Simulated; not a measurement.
Gas-phase electronic energies from the program, PBE0-D4/def2-TZVP geometries. CCSD(T)/CBS is the MP2 limit (def2-TZVPP, def2-QZVPP) plus CCSD(T) − MP2 in def2-TZVPP, frozen cores. Functionals use def2-TZVPP. B3LYP here is the variant with VWN-RPA as its local correlation; programs differ in this. For Ga outer-core shells are correlated without core-valence functions, which leaves a few kJ/mol of doubt a bond. Scalar relativity is left out up to krypton. Each species was taken in one conformer, which may not be the lowest.

Reaction (formal exchange of groups at the Si–O bond): `[F][GaH][O][SiH3]` + `FCN[SiH3]` → `FCN[SiH2][SiH3]` + `[OH][GaH][F]`

```json
{"level": "B3LYP-D4", "ΔE (eV)": "1.09"}
{"level": "PBE0", "ΔE (eV)": "0.93"}
```

**Question.** What does CCSD(T)/CBS give? (Best estimate.)

**Answer.** The calculation gave: +1.10 eV. The listed levels differ from it by -0.01, -0.17 eV.

Largest T1 diagnostic among the species: 0.015.

From PBE to PBE0 (25 % exact exchange), in def2-TZVPP and without D4, ΔE moves by +0.11 eV. In def2-TZVPP, CCSD(T) changes the Hartree–Fock value by −0.33 eV (the triples alone add −0.05 eV) and MP2 changes it by −0.25 eV.

CCSD(T)/CBS has its own doubt, a few kJ/mol and more with outer-core shells, so smaller differences from it don't rank the levels.

Wall times of runs on species here (5 to 13 atoms): PBE0-D4/def2-TZVPP single point (4 runs), 2.8 to 4.8 s each on 2 to 4 threads; CCSD(T)/def2-TZVPP single point (4 runs), 3.7 s to 5.8 min each on 2 to 4 threads, plus one NVIDIA H100 GPU for one of the runs. They ran on AMD EPYC 7R13 or Arm Neoverse V1 (where recorded). Some hosts and some GPUs were shared, and the program was a development build.
